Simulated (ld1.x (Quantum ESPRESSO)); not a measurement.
## Pseudopotential generation for Ca (Z = 20): TM, LDA (PZ), scalar-relativistic.

* Element: Ca (Z = 20)
* Generator: ld1.x (Quantum ESPRESSO) 7.5
* Type: norm-conserving Troullier–Martins (Kleinman–Bylander form)
* Functional: LDA (PZ)
* Relativity: scalar-relativistic
* Frozen core: [Ne]
* Valence charge: 10
* Reference configuration: 3s2 3p6 3d0 4s1 4p1
* Partial waves: 3p (bound): rc 1.25 bohr; 3d (bound, empty): rc 2.85 bohr; 3s (bound): rc 1.40 bohr
* Local potential: the s channel
* Core correction: none

Occupied shells without a wave of their own: 4p, 4s. They enter only through the test configuration that unscreens the potential.

All-electron outer shells of the reference configuration (LDA (PZ), scalar-relativistic, ld1.x):

| shell | level (eV) | outermost node (bohr) | outermost maximum (bohr) |
| --- | --- | --- | --- |
| 2s | -414.52 | 0.10 | 0.30 |
| 2p | -335.98 | – | 0.25 |
| 3s | -48.19 | 0.45 | 0.99 |
| 3p | -29.32 | 0.42 | 1.04 |
| 4s | -4.55 | 1.43 | 3.25 |
| 3d | -3.23 | – | 1.26 |
| 4p | -1.99 | 1.62 | 4.23 |

Does the generator finish with these settings?

Yes, a potential is produced.

Estimate the cutoffs (Ry, on a coarse ladder) from which the occupation-weighted sum of valence levels, in a spherical-Bessel basis at the reference potential, stays within 10 and 1 mRy of its value at 400 Ry.

70 Ry and 110 Ry.

What does a ghost test show?

No extra level below or beside the all-electron valence levels (p, d, s, f tested).

Which valence shell sets the plane-wave cutoff?

3s: its level needs 80 Ry to come within 1 mRy, against 60 Ry for 3p.

Tests: 3s2 3p6 3d0 4s2 4p0; 3s2 3p6 3d0 4s1 4p0; 3s2 3p6 3d0 4s0 4p0; 3s2 3p6 3d1 4s0 4p0; 3s2 3p6 3d0 4s1.5 4p0; 3s1 3p6 3d0 4s2 4p0; 3s2 3p5 3d0 4s2 4p0. Which has the largest error in its energy relative to the reference configuration, and how large is it?

3s2 3p5 3d0 4s2 4p0, with +222 meV (all-electron minus pseudo) on +32.17 eV.

Cost: the run behind this needed 1.6 s of wall time on one thread (processor not recorded).
